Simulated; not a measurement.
# Reading a saddle point

A first-order saddle point of CH9ClF2OSi2, singlet, PBE0-D4/def2-TZVP, with one imaginary mode of 944i cm⁻¹:

```
16
angstrom
Si 0.1423 -0.3823 -0.6570
Si -0.6512 -0.3347 1.7250
F 0.2780 -1.9669 -0.2554
F 1.6799 -0.1690 -1.1090
C -1.1028 -0.5097 -2.0219
H 1.4151 1.8429 0.6465
Cl -0.1582 1.9615 -0.5957
H 0.9865 0.3597 1.1379
O 1.9055 1.1799 1.2219
H -0.8185 0.9007 2.5319
H -0.2536 -1.4867 2.5684
H -1.9420 -0.6320 1.0435
H -0.8465 0.1889 -2.8194
H -1.1352 -1.5300 -2.4067
H -2.0939 -0.2375 -1.6542
H 2.5945 0.8149 0.6442
```

Program: an electronic-structure code. Basis: def2-TZVPP and def2-QZVPP. Cores are frozen in the correlated methods. Extrapolation: Hartree–Fock as exp(−7.88 √X), correlation as X^−2.97.

Problem. Which contacts change along the imaginary mode, and what lies on either side? (Judge from chemistry; the calculation decides.)

Solution. By the calculation: The step is CH₆F₂Si₂ ([CH3][Si]([F])([F])[SiH3]) + HCl + H₂O → CH₃ClF₂Si ([CH3][Si]([F])([F])[Cl]) + SiH₄ + H₂O, with the molecules in contact on both sides. Shortening one way: Si1–Cl7, Si2–H8, H6–O9; lengthening the same way: Si1–Si2, H6–Cl7, H8–O9.
```json
{"pair": "Si1–Cl7", "one side (Å)": "3.79", "saddle (Å)": "2.36", "other side (Å)": "2.03"}
{"pair": "Si2–H8", "one side (Å)": "4.70", "saddle (Å)": "1.87", "other side (Å)": "1.49"}
{"pair": "H6–O9", "one side (Å)": "1.66", "saddle (Å)": "1.01", "other side (Å)": "0.96"}
{"pair": "Si1–Si2", "one side (Å)": "2.35", "saddle (Å)": "2.51", "other side (Å)": "4.22"}
{"pair": "H6–Cl7", "one side (Å)": "1.33", "saddle (Å)": "2.01", "other side (Å)": "3.13"}
{"pair": "H8–O9", "one side (Å)": "0.96", "saddle (Å)": "1.23", "other side (Å)": "3.05"}
```

Problem. Which side is lower, and how far does the saddle lie above each? (To be estimated.)

Solution. By the calculation: The side with Si1–Cl7, Si2–H8, H6–O9 short is lower by 21.20 kcal/mol; the saddle lies 63.40 kcal/mol above it and 42.20 kcal/mol above the other (CCSD(T) at an estimated basis limit (MP2 extrapolated from triple and quadruple zeta, plus CCSD(T) − MP2 in triple zeta); electronic energies).

No T1 diagnostic of these runs exceeds 0.013.

Labels in which every atom is bracketed show which atoms are joined, not bond orders.

For scale, one of the runs: CCSD(T)/def2-TZVPP, 376 basis functions, launched by `dft run in.yaml --threads 5 --pin off --events-out ev --progress --plain --max-ram 66560MiB --backend cuda --devices 0, --max-vram 37GiB`. Time: 25 s of wall clock on 5 CPU threads of an AMD EPYC 7R13 and a share of one NVIDIA H100; the host was shared. Peak host memory: 0.93 GiB.
